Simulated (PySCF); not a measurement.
Input for PySCF:
```python
from pyscf import gto, scf, dft, solvent

mol = gto.Mole()
mol.atom = '''
    B     0.00235582   -0.84864215    0.56650365
    F    -0.93448244   -1.79367445    0.42627978
    Ge   -0.00471211    0.82744114   -0.55294535
    H     0.14486823    0.59458299   -2.02019955
    H    -1.26064623    1.63029694   -0.46867480
    H     1.08275781    1.78548186   -0.21106223
    O     0.95491723   -1.03287540    1.46693055
    H     0.94303284   -1.83919413    1.98970695
'''
mol.basis = '6-31g'
mol.verbose = 4
mol.build()

mf = dft.RKS(mol)
mf.xc = 'pbe0'
mf = mf.PCM()
mf.with_solvent.method = 'IEF-PCM'
mf.with_solvent.eps = 35.688
mf.kernel()
mf.analyze()
```

Question: What is the computed HOMO energy (PBE0/6-31G, IEF-PCM(acetonitrile) run with PySCF)?

Answer: -8.85 eV

Question: Estimate the HOMO-LUMO gap that PBE0/6-31G, IEF-PCM(acetonitrile) returns for this input.

Answer: 8.73 eV

Question: What is the computed dipole moment (PBE0/6-31G, IEF-PCM(acetonitrile))?

Answer: 2.38 D

Question: What is the computed total energy (PBE0/6-31G, IEF-PCM(acetonitrile))?

Answer: -2278.529790 Ha

Question: What is the computed nuclear repulsion energy (PBE0/6-31G, IEF-PCM(acetonitrile))?

Answer: 247.8621 Eh

Question: Give the number of basis functions at the level PBE0/6-31G, IEF-PCM(acetonitrile).

Answer: 62
